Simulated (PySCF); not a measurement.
Do core-level shifts follow atomic charges?

Species: C5H12OP2.
Numbering: `[CH3:1][C:2](=[O:3])[CH2:4][P:5]([CH3:6])[CH2:7][PH2:8]`

Binding energies: delta-SCF UKS SCAN, pcX-2 on the ionised atom, pcseg-1 elsewhere, spin-free X2C (PySCF 2.14.0). Charges: PBE0/pcSseg-1 ground-state density, for the ionised atom.

| atom | environment | C 1s (eV) | Mulliken (e) | IAO (e) | Hirshfeld (e) | ESP (e) |
| --- | --- | --- | --- | --- | --- | --- |
| C7 | sp3 carbon bound to phosphorus | 290.23 | -0.675 | -0.617 | -0.162 | -0.393 |
| C6 | sp3 carbon bound to phosphorus | 290.43 | -0.498 | -0.606 | -0.166 | -0.508 |
| C4 | sp3 carbon bound to phosphorus | 290.58 | -0.485 | -0.501 | -0.128 | -0.041 |
| C1 | methyl carbon next to a carbonyl | 291.01 | -0.260 | -0.466 | -0.119 | -0.468 |

Problem. How well does each charge scheme correlate with the binding energies over these sites?

Solution. Mulliken: r = 0.98, slope 1.9 eV per e; IAO: r = 0.91, slope 4.0 eV per e; Hirshfeld: r = 0.86, slope 12.1 eV per e; ESP: r = -0.06, slope -0.1 eV per e. Mulliken charges have the highest r, on only 4 points.

Problem. The point-charge model writes a binding energy as kq + V + constant, with V the potential of the other atoms' charges at the site. What does it give with the Mulliken charges?

Solution. V = Σ 14.40 eV Å × q/r over all other atoms: +6.68 eV at C7, +6.31 eV at C6, +5.52 eV at C4, +4.70 eV at C1. Fitting binding energy − V to q gives k = 6.8 eV per e and leaves an rms residual of 0.32 eV, against 0.06 eV for the fit on q alone. The model has no term for differences in relaxation between sites.

Isolated species at its PBE0-D3(BJ)/def2-SVP geometry (one conformer only).

Conformer computed: `[CH3:1][C:2](=[O:3])[CH2:4][P:5]([CH3:6])[CH2:7][PH2:8]`: C1–C2–C4–P5 -154°, C2–C4–P5–C6 167°, C4–P5–C7–P8 60°, H–P8–C7–P5 64°, H–P8–C7–P5 159°.

Run times: of two timed runs behind this (inputs of 20 atoms), the shorter took 59 s of wall time and the longer 3.9 min, on one thread of Arm Neoverse V1. For example: PBE0/pcSseg-1 NMR shielding, 59 s. The hosts were shared with other jobs, which can slow a run.
